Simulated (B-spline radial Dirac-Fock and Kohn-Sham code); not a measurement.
## Core-hole lifetimes of Db³⁺

System: Db³⁺, configuration 1s2 2s2 2p6 3s2 3p6 3d10 4s2 4p6 4d10 4f14 5s2 5p6 5d10 5f14 6s2 6p6 6d2 (predicted ground configuration).

Input file task.json (cfg lists n, l and occupation; rrms is the nuclear radius in fm):

```json
{"items": [{
  "Z": 105,
  "q": 3,
  "cfg": [[1, 0, 2], [2, 0, 2], [2, 1, 6], [3, 0, 2], [3, 1, 6], [3, 2, 10], [4, 0, 2], [4, 1, 6], [4, 2, 10], [4, 3, 14], [5, 0, 2], [5, 1, 6], [5, 2, 10], [5, 3, 14], [6, 0, 2], [6, 1, 6], [6, 2, 2]],
  "A": 268,
  "rrms": 5.9599,
  "do": ["binding", "quiet", "decay"],
  "holes": ["K", "L1", "L2", "L3", "M1", "M2", "M3", "M4", "M5", "N1", "N2", "N3", "N4", "N5", "N6", "N7"]
}]}
```

Run with: `python xray_run.py task.json out`

Method: one-electron (LDA, Dirac) transition rates at Dirac-Fock energies. Computed with a radial atomic solver.

Partial widths are in eV. Coster-Kronig decay leaves a hole in the same principal shell; its rates are the weakest part of the model, often 1.5 to 2.5 times too large and more for N holes. Holes without an open Auger channel, or with an unreliable SCF state, are not listed.

| hole | radiative | Auger | Coster-Kronig | total | fluorescence yield | lifetime (fs) |
| --- | --- | --- | --- | --- | --- | --- |
| K (1s) | 153 | 2.74 | 0 | 156 | 0.982 | 0.00422 |
| L1 (2s) | 4.96 | 2.45 | 11.4 | 18.8 | 0.264 | 0.0350 |
| L2 (2p1/2) | 8.19 | 3.18 | 2.53 | 13.9 | 0.589 | 0.0473 |
| L3 (2p3/2) | 6.62 | 5.37 | 0 | 12.0 | 0.552 | 0.0549 |
| M1 (3s) | 0.274 | 1.99 | 19.2 | 21.5 | 0.0128 | 0.0306 |
| M2 (3p1/2) | 0.275 | 2.06 | 15.0 | 17.3 | 0.0159 | 0.0380 |
| M3 (3p3/2) | 0.310 | 3.28 | 9.78 | 13.4 | 0.0232 | 0.0492 |
| M4 (3d3/2) | 0.441 | 4.56 | 0.583 | 5.58 | 0.0790 | 0.118 |
| M5 (3d5/2) | 0.399 | 4.94 | 0 | 5.34 | 0.0746 | 0.123 |
| N1 (4s) | 0.0212 | 0.728 | 13.2 | 13.9 | 0.00152 | 0.0473 |
| N2 (4p1/2) | 0.0242 | 0.778 | 12.9 | 13.7 | 0.00177 | 0.0482 |
| N3 (4p3/2) | 0.0154 | 0.926 | 9.52 | 10.5 | 0.00147 | 0.0629 |
| N4 (4d3/2) | 0.0115 | 1.10 | 4.86 | 5.97 | 0.00192 | 0.110 |
| N5 (4d5/2) | 0.00903 | 1.24 | 5.30 | 6.55 | ? | ? |
| N6 (4f5/2) | 0.000403 | 1.17 | 0 | 1.17 | 0.000345 | 0.565 |
| N7 (4f7/2) | 0.000349 | 1.23 | 0 | 1.23 | 0.000284 | 0.536 |

Question: What are the fluorescence yield and the lifetime of the N5 (4d5/2) hole?

Answer: The yield is the radiative width over the total, 0.00138, and the lifetime is ħ/Γ = 0.101 fs.
